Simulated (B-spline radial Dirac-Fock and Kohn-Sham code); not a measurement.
# The L3-M45M45 Auger spectrum of Lr³⁺

System: lawrencium as Lr³⁺ in the configuration [Rn] 5f13 7p1 (an excited configuration).

Calculated with a radial B-spline solver, using Dirac-Fock (average of configuration) total-energy differences with a finite nucleus, the Breit interaction including its frequency dependence, and self-energy and vacuum-polarisation corrections. The two-hole levels come from diagonalising the Coulomb interaction among the jj configurations; intensities are independent-particle Coulomb rates. Kinetic energies are from the vacuum level. Correlation and solid-state effects are left out. Open outer shells are spectators and are not coupled to the holes.

```tsv
kinetic energy (eV)	J	leading jj holes (weight)	leading LS term (weight)	intensity (%)
11806.9	0	M4M4 (1.00)	³P0 (0.56)	0.5
11841.7	2	M4M4 (1.00)	³F2 (0.65)	2.7
12128.9	4	M4M5 (1.00)	¹G4 (0.83)	47.2
12130.0	1	M4M5 (1.00)	³P1 (1.00)	0.4
12136.6	2	M4M5 (1.00)	³P2 (0.51)	6.1
12150.9	3	M4M5 (1.00)	³F3 (1.00)	8.1
12405.1	0	M5M5 (1.00)	¹S0 (0.56)	1.4
12435.2	2	M5M5 (1.00)	¹D2 (0.48)	7.6
12447.5	4	M5M5 (1.00)	³F4 (0.83)	25.9
```

The strongest line, by its leading LS label ¹G4, lies at 12128.9 eV. The mean weight of the leading component is 1.00 in jj and 0.71 in LS coupling, so jj labels describe these levels better.
